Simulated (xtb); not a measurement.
B(H)(NHMe)(OMe) (C2H8BNO), SMILES CNBOC. All values are semi-empirical tight-binding results from xtb (GFN2-xTB unless named), good for trends rather than for accurate numbers. The structure is a stationary point at GFN2-xTB. The structure was generated by enumeration, and PubChem lists no compound with its InChIKey, so it may never have been made. The values are those of a single conformer.

| Property | Result |
|---|---|
| point group as xtb finds it | Cs |
| orbital gap | 6.47 eV |
| dipole moment | 2.76 D |
| zero-point energy | 67.5 kcal/mol |
| G − E(el) at 298.15 K (modified RRHO) | 48.7 kcal/mol |
| static polarisability (D4 model) | 54.2 bohr³ |
| solvation energy, GFN2-xTB/ALPB(water) | -2.6 kcal/mol |
| solvation energy, GFN2-xTB/ALPB(acetone) | -6.3 kcal/mol |

**Question.** Give the IR lines (harmonic; lines under 4 % of the strongest left out, lines within 3 cm⁻¹ merged). (The exact figures need the calculation; the answer reports its results.)

**Answer.** ν (cm⁻¹): 549 (w), 590 (s), 797 (w), 981 (w), 1092 (w), 1111 (w), 1155 (w), 1211 (m), 1273 (s), 1414 (w), 1456 (vs), 1503 (m), 2637 (s), 2910 (m), 2921 (m), 2947 (m), 2982 (w), 3041 (w) (against the strongest line: vs over 80 %, s over 45 %, m over 15 %, w over 4 %, vw less)
